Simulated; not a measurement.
Consider the formal exchange of groups at the Si–Si bond: `O=C[SiH2][SiH3]` + `FC1=C(F)N1` → `FC1=C([SiH3])N1` + `O=C[SiH2]F`.

Gas-phase electronic energies from the program, PBE0-D4/def2-TZVP geometries. CBS: MP2 limit from def2 TZ/QZ plus the TZ coupled-cluster correction, frozen cores. DFT in def2-TZVPP. B3LYP here is the variant with VWN-RPA as its local correlation; programs differ in this. Each species was taken in one conformer, which may not be the lowest.

CCSD(T)/CBS gives -3.06 eV.

**Question.** Another level gave -2.96 eV. Which?
A. MP2/def2-TZVPP
B. B3LYP/def2-TZVPP
C. revPBE-D4/def2-TZVPP
D. PBE0/def2-TZVPP

**Answer.** B. B3LYP -2.96, PBE0 -2.72, revPBE-D4 -2.62, MP2/def2-TZVPP -3.21 eV.

Largest T1 diagnostic among the species: 0.016.

Leaving LDA and LC-ωPBE aside and taking each functional with its dispersion term where it has one, the values, not all of them listed here, spread over 0.48 eV, from B2PLYP to PBE-D4. LDA lies +0.09 eV from PBE without D4. At CCSD(T), def2-SVP lies +0.36 eV from the extrapolated value and def2-TZVPP +0.06 eV. From BLYP to BHLYP (50 % exact exchange), in def2-TZVPP and without D4, ΔE moves by −0.20 eV.

CCSD(T)/CBS has its own doubt, a few kJ/mol and more with outer-core shells, so smaller differences from it don't rank the levels.

Wall times of runs on species here (6 to 10 atoms): revPBE-D4/def2-TZVPP single point (4 runs), 1.3 to 2.8 s each; LC-wPBE/def2-TZVPP single point (4 runs), 1.8 to 3.5 s each; PBE0-D4/def2-TZVP relaxation (4 runs), 19 to 69 s each; PBE0-D4/def2-TZVP vibrational analysis (4 runs), 62 s to 3 min each. They ran on 2 threads of various AMD EPYC and Arm Neoverse processors. The hosts were shared, and the program was a development build.
